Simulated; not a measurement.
Hf+, configuration [Xe] 4f14 5d1 6s2 (the NIST ground configuration). All-electron calculation, Dirac Kohn-Sham, PBE, spin-unpolarised, spherical densities, point nucleus; open shells fill j = l - 1/2 first. Program: a radial shooting solver on a logarithmic mesh with Libxc functionals.

Normalised radial functions P(r) = r R(r) (large component), r in bohr:

r	4f5/2	4f7/2	5d5/2
0.0011	0.0000	0.0000	0.0000
0.001491	0.0000	0.0000	0.0000
0.00202	0.0000	0.0000	0.0000
0.002738	0.0000	0.0000	0.0000
0.003711	0.0000	0.0000	0.0001
0.005029	0.0000	0.0000	0.0002
0.006815	0.0000	0.0000	0.0006
0.009237	0.0001	0.0000	0.0013
0.01252	0.0002	0.0001	0.0030
0.01697	0.0005	0.0004	0.0066
0.02299	0.0015	0.0013	0.0141
0.03116	0.0043	0.0038	0.0287
0.04223	0.0117	0.0108	0.0548
0.05724	0.0305	0.0285	0.0956
0.07757	0.0745	0.0705	0.1476
0.1043	0.1636	0.1564	0.1897
0.1413	0.3309	0.3193	0.1835
0.1916	0.5892	0.5727	0.0833
0.2596	0.9011	0.8819	-0.1038
0.3518	1.1594	1.1420	-0.2724
0.4768	1.2348	1.2247	-0.2697
0.6462	1.0893	1.0889	-0.0418
0.8758	0.8076	0.8155	0.3041
1.187	0.5074	0.5192	0.5953
1.609	0.2665	0.2777	0.7120
2.18	0.1138	0.1216	0.6455
2.955	0.0379	0.0420	0.4686
4.005	0.0089	0.0104	0.2617
5.427	0.0013	0.0016	0.1039
7.355	0.0001	0.0001	0.0262
9.968	0.0000	0.0000	0.0035

4f5/2: eigenvalue -26.915 eV, 0 radial nodes, <r> = 0.669 bohr, 90 % of the charge inside 1.13 bohr. 4f7/2: eigenvalue -25.170 eV, 0 radial nodes, <r> = 0.682 bohr, 90 % of the charge inside 1.16 bohr. 5d5/2 (empty): eigenvalue -10.376 eV, 2 radial nodes at r = 0.222, 0.672 bohr, <r> = 2.21 bohr, 90 % of the charge inside 3.50 bohr.

Run time: the run behind this took 0.27 s (wall time) on one thread of Arm Neoverse N1. The host was shared, so the time is rough.
